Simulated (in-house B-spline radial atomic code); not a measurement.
Removing one electron from Hs78+

Closed shell [Ar] 3d10 4s2. Computed with a B-spline radial code for spherical atoms: Koopmans values of Dirac-Hartree-Fock plus a diagonal self-energy, in second order or with its direct term screened (direct RPA, with the hole-particle interaction, or full time-dependent Hartree-Fock), linearised in energy; no-pair Dirac-Coulomb Hamiltonian, finite nucleus. Shifts add to the Koopmans value (the ΔSCF shift is orbital relaxation alone); the final value takes TDHF screening with Breit and QED.

Command:
```bash
python run_mb.py task.json out
```
Settings (nuclear radius in fm, box in bohr, cutoff in hartree):
```
basis_form          2
Z                   108
core_configuration  [Ar] 3d10 4s2
rms_radius          5.96664
mass_number         269
speed_of_light      137.036
box_radius          1.87
lmax                7
intervals           55
virtual_cutoff      46656.0
```

Time taken, with all properties: 27 s on 1 thread of Arm Neoverse N1, with other jobs on the host.

Energies in eV:

| subshell | Koopmans | ΔSCF shift | second order | direct RPA | hole-particle | TDHF | Breit + QED | final |
| --- | --- | --- | --- | --- | --- | --- | --- | --- |
| 4s1/2 | 7252.25 | -0.436 | ? | ? | ? | ? | ? | ? |

Question: What does the self-energy do to 4s1/2?

Answer: It shifts the removal energy by 3.436 eV in second order, 2.962 with direct RPA, 3.191 with the hole-particle term and 3.243 with TDHF screening (quasi-particle weight 0.998); Breit and QED add -17.221 eV. The final value is 7238.28 eV, against 7230 ± 120 eV (NIST, tabulated theory).
